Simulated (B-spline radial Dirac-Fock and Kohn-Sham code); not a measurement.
What relativity does to the binding energies of Th⁷⁺

System: the Th⁷⁺ ion, [Xe] 4f14 5d10 6s2 6p3.

Both columns are ΔSCF binding energies of the configuration average from an atomic code on a B-spline grid: non-relativistic Hartree-Fock with a point nucleus, and Dirac-Fock with a finite nucleus and the Coulomb interaction alone, averaged over the two j levels with weights 2j+1.

```tsv
shell	Hartree-Fock (eV)	Dirac-Fock (eV)	shift (eV)	shift (%)
1s	96630.1	110416.0	+13785.98	+14.27
2s	16878.1	20662.5	+3784.44	+22.42
2p	16292.6	17589.5	+1296.88	+7.96
3s	4335.2	5302.4	+967.19	+22.31
3p	4051.1	4419.4	+368.31	+9.09
3d	3526.0	3494.9	-31.09	-0.88
4s	1174.2	1431.6	+257.45	+21.93
4p	1043.2	1135.0	+91.76	+8.80
4d	801.1	787.6	-13.52	-1.69
4f	465.4	429.7	-35.68	-7.67
5s	329.9	388.5	+58.57	+17.75
5d	184.9	178.2	-6.75	-3.65
6s	111.3	124.7	+13.38	+12.02
6p	95.31	98.51	+3.20	+3.36
```

Relativity binds 1s, 2s, 2p, 3s, 3p, 4s, 4p, 5s, 6s, 6p more strongly, among those listed most of all 2s in relative terms, and 3d, 4d, 4f, 5d more weakly, because the contracted s and p shells screen the nucleus better.

Values without a named source are computed, but for edge energies of neutral atoms, which are taken from tables.
